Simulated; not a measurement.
The gradient vanishes at this geometry of H4O5Re (charge +1), reached from a start meant as [ReO(OH)4]+. During the relaxation the oxo ligand formed an O–O bond with one hydroxide, so this is the hydroperoxo isomer [Re(OH)3(OOH)]+.

```xyz
10

Re    -0.1946    -0.0486    -0.1122
O      1.6364    -0.2750     1.0003
H      1.5537    -0.5184     1.9418
O      0.8524     1.2796    -0.8283
H      0.6271     1.6844    -1.6788
O     -1.5348     0.9358     0.6000
H     -1.6831     1.3810     1.4448
O     -1.2164    -1.3231    -0.9041
H     -1.1062    -1.7185    -1.7814
O      1.0655    -1.3969     0.3177
```
Charge +1, spin multiplicity 1.

Task: Is this stationary point a minimum or a saddle point for PBE0-D3(BJ)/def2-TZVP with def2 ECPs, restricted as run? Give the evidence from the Hessian.

Result: Minimum. Vibrational wavenumbers (cm⁻¹): 128, 166, 195, 235, 263, 276, 318, 380, 537, 618, 679, 704 (the lowest ones). The finite-difference Hessian keeps the D3 coordination weights fixed. Another start of this set ends 3.37 eV lower at this level (square pyramidal [ReO(OH)4]+, with no O–O bond; C1). Spin–orbit coupling is left out, which matters for heavy atoms.
